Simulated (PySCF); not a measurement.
Computed vibrations of [Y(ox)]+

[Y(ox)]+ (singlet). PySCF 2.14.0, RKS PBE0, Y def2-SVP with ECP28, O def2-SVP, C def2-SVP; non-relativistic Hamiltonian with scalar-relativistic core potentials where named; density fitting; no spin-orbit coupling. Central differences of gradients.

```xyz
7

Y     0.0000    0.0000   -1.3442
O     1.2506    0.0000    0.1833
O    -1.2506    0.0000    0.1833
C     0.7845    0.0000    1.4757
C    -0.7845    0.0000    1.4757
O     1.4500    0.0000    2.4453
O    -1.4500    0.0000    2.4453
```

Run from Python with OMP_NUM_THREADS=2. Where DIIS fails, smearing, a level shift and second-order steps follow.
It took 76 s on 2 threads of Arm Neoverse V2, on a shared host.

Problem. What are the harmonic wavenumbers and infrared intensities?

Solution. Modes are labelled in C2v; negative numbers are unstable modes, those under 60 cm⁻¹ near the noise; a finer grid moves soft modes by up to 10 cm⁻¹.
```tsv
cm⁻¹	km/mol	symmetry
97	0.0	a2
153	10.8	b1
342	6.3	a1
371	24.1	a1
403	22.2	b2
492	55.6	b1
552	5.9	b2
631	9.9	a1
811	100.0	b2
823	0.0	a2
906	182.9	a1
958	58.4	b2
1177	504.3	a1
1972	114.8	b2
1984	551.6	a1
```

Problem. Is this a minimum?

Solution. Yes. Ideal gas at 298.15 K and 1 bar: S = 336.4 J/(mol K), Cp = 92.7 J/(mol K), H − H(0 K) = 18.4 kJ/mol (rigid rotor, harmonic modes, spin degeneracy alone).
